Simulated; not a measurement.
Reaction (formal exchange of groups at a B–N bond): `CN(C)BN` + CH₄ → `CBN(C)C` + NH₃

Gas-phase electronic energies from the program, PBE0-D4/def2-TZVP geometries. CCSD(T)/CBS is the MP2 limit (def2-TZVPP, def2-QZVPP) plus CCSD(T) − MP2 in def2-TZVPP, frozen cores. This one scheme is used for every species. DFT in def2-TZVPP. B3LYP here is the variant with VWN-RPA as its local correlation; programs differ in this. HSE06 is defined as in plane-wave codes. Each species was taken in one conformer, which may not be the lowest.

```tsv
level	ΔE (kJ/mol)	difference from CCSD(T)/CBS
revPBE-D4	88.9	0.2
BLYP-D4	94.9	6.2
r2SCAN-D4	94.7	6.0
B97M-V	92.2	3.5
PBE0-D4	91.7	3.0
B3LYP-D4	96.2	7.5
r2SCANh-D4	94.9	6.2
r2SCAN0-D4	95.3	6.6
HSE06-D4	91.7	3.0
CAM-B3LYP-D4	98.2	9.5
ωB97X-V	92.8	4.1
ωB97M-V	93.0	4.3
PBE-QIDH	92.6	3.9
PBE	91.1	2.4
revPBE	89.6	0.9
BLYP	96.1	7.4
r2SCAN	95.0	6.3
PBE0	92.4	3.7
r2SCANh	95.2	6.5
r2SCAN0	95.6	6.9
HSE06	92.4	3.7
BHLYP	99.6	10.9
CAM-B3LYP	98.9	10.2
LC-ωPBE	94.0	5.3
RPA@PBE/def2-TZVPP	86.7	-2.0
HF/def2-SVP	109.7	21.0
MP2/def2-SVP	103.2	14.5
CCSD/def2-SVP	101.4	12.7
CCSD(T)/def2-SVP	100.6	11.9
HF/def2-TZVPP	101.6	12.9
MP2/def2-TZVPP	91.4	2.7
SCS-MP2/def2-TZVPP	92.0	3.3
CCSD/def2-TZVPP	90.4	1.7
CCSD(T)/def2-TZVPP	89.2	0.5
HF/def2-QZVPP	101.6	12.9
MP2/def2-QZVPP	91.2	2.5
SCS-MP2/def2-QZVPP	91.9	3.2
HF/CBS(def2)	101.6	12.9
MP2/CBS(def2)	91.0	2.3
CCSD/CBS(def2)	90.0	1.3
CCSD(T)/CBS	88.7	0
```

Largest T1 diagnostic among the species: 0.012.

At CCSD(T), def2-SVP lies +11.9 kJ/mol from the extrapolated value and def2-TZVPP +0.5 kJ/mol. In def2-TZVPP, CCSD(T) changes the Hartree–Fock value by −12.4 kJ/mol (the triples alone add −1.2 kJ/mol) and MP2 changes it by −10.2 kJ/mol. Leaving LDA and LC-ωPBE aside and taking each functional with its dispersion term where it has one, the values, not all of them listed here, spread over 9.6 kJ/mol, from revPBE-D4 to BHLYP-D4. LDA lies +4.6 kJ/mol from PBE without D4.

CCSD(T)/CBS has its own doubt, a few kJ/mol and more with outer-core shells, so smaller differences from it don't rank the levels.

Wall times of runs on species here (4 to 15 atoms): BLYP-D4/def2-TZVPP single point (4 runs), 0.25 to 4.6 s each on 2 to 4 threads; B3LYP-D4/def2-TZVPP single point (4 runs), 0.4 to 10 s each on 2 to 4 threads; wB97X-V/def2-TZVPP single point (4 runs), 0.75 to 16 s each on 2 to 4 threads; PBE0-D4/def2-TZVP vibrational analysis (4 runs), 1.7 s to 3 min each on 2 to 4 threads, plus one NVIDIA H100 GPU for one of the runs. The processor was AMD EPYC 7R13 (where recorded). Some hosts and some GPUs were shared, so the times are rough. The program was a development build.
